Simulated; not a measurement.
`BC(=C)S` + `[SiH3][SiH2]N[SiH2]Cl` → `BN([SiH2][SiH3])[SiH2]Cl` + `C=CS`  (ligand exchange at a B–C bond)

Gas-phase electronic energies from the program, PBE0-D4/def2-TZVP geometries. CCSD(T)/CBS adds triple-zeta CCSD(T) − MP2 to the extrapolated MP2 energy (def2 sets, frozen cores). This one scheme is used for every species. DFT in def2-TZVPP. Each species was taken in one conformer, which may not be the lowest.

`BC(=C)S`:

Z-matrix (Å, degrees):
```
B
C 1 1.538
H 1 1.195 2 118.2
H 1 1.197 2 121.7 3 -180.0
C 2 1.345 1 118.7 3 -0.1
S 2 1.762 1 121.6 3 179.9
H 5 1.087 2 123.5 1 -180.0
H 5 1.083 2 119.3 1 0.0
H 6 1.340 2 96.5 1 -0.1
```

`[SiH3][SiH2]N[SiH2]Cl`:

```xyz
13

Si    0.016   -2.012   -0.047
Si   -1.151   -0.158    0.784
N    -0.268    1.312    0.493
Si    1.054    1.542   -0.561
Cl    0.499    1.802   -2.532
H     1.310   -2.206    0.658
H    -0.840   -3.207    0.189
H     0.269   -1.884   -1.506
H    -1.375   -0.323    2.248
H    -2.499   -0.116    0.147
H    -0.706    2.158    0.833
H     1.897    0.327   -0.531
H     1.793    2.763   -0.174
```

`BN([SiH2][SiH3])[SiH2]Cl`:

Z-matrix (Å, degrees):
```
Si
N 1 1.770
Si 1 2.340 2 110.9
H 1 1.486 2 108.7 3 -122.7
H 1 1.489 2 106.8 3 120.3
B 2 1.412 1 118.6 3 73.7
Si 2 1.734 1 120.3 3 -104.4
H 3 1.487 1 109.7 2 -57.5
H 3 1.486 1 110.1 2 62.5
H 3 1.488 1 109.7 2 -177.2
H 6 1.198 2 120.2 1 -178.3
H 6 1.200 2 119.1 1 1.9
Cl 7 2.057 2 109.3 1 61.3
H 7 1.479 2 110.4 1 -55.3
H 7 1.476 2 109.5 1 -179.8
```

`C=CS`:

Z-matrix (Å, degrees):
```
C
C 1 1.327
H 1 1.082 2 120.2
H 1 1.084 2 122.3 3 -180.0
S 2 1.751 1 123.6 3 179.8
H 2 1.084 1 120.9 3 -0.0
H 5 1.340 2 96.7 1 179.1
```

(1) Is it downhill or uphill in electronic energy at CCSD(T)/CBS, and by how much? (Estimate.)

(2) What do these levels give: r2SCAN-D4, PBE0-D4, B2PLYP, PBE, r2SCAN, HF/def2-TZVPP, CCSD/def2-TZVPP, CCSD(T)/def2-TZVPP, SCS-MP2/def2-QZVPP, HF/CBS(def2), MP2/CBS(def2), CCSD/CBS(def2)? (Estimate.)

Largest T1 diagnostic among the species: 0.012.

Results:

(1) The program gave: Downhill: ΔE = -92.7 kJ/mol.

(2) The calculation gave: r2SCAN-D4 -90.8, PBE0-D4 -91.1, B2PLYP -92.5, PBE -88.5, r2SCAN -90.1, HF/def2-TZVPP -90.1, CCSD/def2-TZVPP -94.9, CCSD(T)/def2-TZVPP -94.9, SCS-MP2/def2-QZVPP -93.4, HF/CBS(def2) -90.2, MP2/CBS(def2) -92.9, CCSD/CBS(def2) -92.8 kJ/mol.

The D4 term adds −3.0 kJ/mol with B3LYP and −2.0 kJ/mol with PBE0; it sums over pairs of atoms, weighted by their polarisabilities, and B3LYP, whose exchange is more repulsive, gets the larger term. In def2-TZVPP, CCSD(T) changes the Hartree–Fock value by −4.8 kJ/mol (the triples alone add +0.0 kJ/mol) and MP2 changes it by −5.0 kJ/mol.

B3LYP here is the variant with VWN-RPA as its local correlation; programs differ in this.

Wall times of runs on species here (7 to 15 atoms): PBE0-D4/def2-TZVPP single point (4 runs), 0.75 to 8 s each on 2 to 4 threads, plus one NVIDIA H100 GPU for one of the runs; r2SCAN-D4/def2-TZVPP single point (4 runs), 1.1 to 8.5 s each on 2 to 4 threads, plus one NVIDIA H100 GPU for one of the runs; MP2/def2-QZVPP single point (3 runs), 9.5 to 43 s each on 2 to 4 threads, plus one NVIDIA H100 GPU for one of the runs; PBE0-D4/def2-TZVP relaxation (4 runs), 4.5 to 84 s each on 2 to 4 threads, plus one NVIDIA H100 GPU for one of the runs; PBE0-D4/def2-TZVP vibrational analysis (3 runs), 20 s to 6.3 min each on 2 to 4 threads; CCSD(T)/def2-QZVPP single point, 5.6 min on 4 threads. They ran on various AMD EPYC, Arm Neoverse and Intel Xeon processors (where recorded). Some hosts and some GPUs were shared with other jobs. The program was a development build.
